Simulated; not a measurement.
The numbers below are computed, except where a source is named.
Coulomb parameter of the 5f shell of the nobelium ion No3+ in the model configuration [Rn] 5f11.5 7s1.5, as a second difference U = [E(n + 0.5) + E(n - 0.5) - 2 E(n)] / (0.5)^2 with all orbitals relaxed. "Bare": the charge of the atom changes with n. "Screened": the 7s shell takes up the change at fixed total charge, which measures U(5f,5f) + U(7s,7s) - 2 U(5f,7s). Level of theory: Dirac Kohn-Sham, PBEsol, spin-unpolarised, spherical densities, finite nucleus; open shells are shared between the two j in proportion to 2j + 1; Fermi nuclear charge, rms radius 5.9 fm (estimated from 0.836 A^(1/3) + 0.57 fm) (a radial shooting solver on a logarithmic mesh with Libxc functionals).

| case | configuration | E - E(n) (eV) |
|---|---|---|
| start | [Rn] 5f11.5 7s1.5 | 0.000 |
| bare +0.5 | [Rn] 5f12 7s1.5 | -21.478 |
| bare -0.5 | [Rn] 5f11 7s1.5 | 25.806 |
| screened +0.5 | [Rn] 5f12 7s1 | -8.801 |
| screened -0.5 | [Rn] 5f11 7s2 | 10.153 |

U(bare) = 17.312 eV, U(screened by 7s) = 5.408 eV.

Time and hardware: 5 timed runs behind this needed 0.21 s of wall time each, on one thread (processor not recorded).
